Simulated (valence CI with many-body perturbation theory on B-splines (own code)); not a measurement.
Which ion has this spectrum?

A relativistic CI+MBPT calculation for an atom or ion with 71 electrons gives these levels (cm⁻¹):

```csv
J,Parity,E,g
3/2,even,0,0.76
5/2,even,305226,1.06
3/2,even,318702,1.16
9/2,even,333325,1.03
1/2,even,333434,1.78
7/2,even,333986,1.04
5/2,even,395488,1.21
7/2,even,633579,1.14
9/2,even,648222,1.13
3/2,even,657868,1.10
1/2,even,665720,1.55
5/2,even,666413,1.34
11/2,even,672974,1.09
7/2,even,693243,1.08
```

The energies are calculated, and their last digits are not significant.

Question: Which is it?
A. Cn41+
B. Rg40+
C. Ds39+
D. Mc44+

Answer: A. Cn41+, ground level (5d3/2^3) J=3/2.

Timing: the calculation behind this needed 2 min on one thread of AMD EPYC 7R43 (Zen 3). The host was shared, so the time is rough.
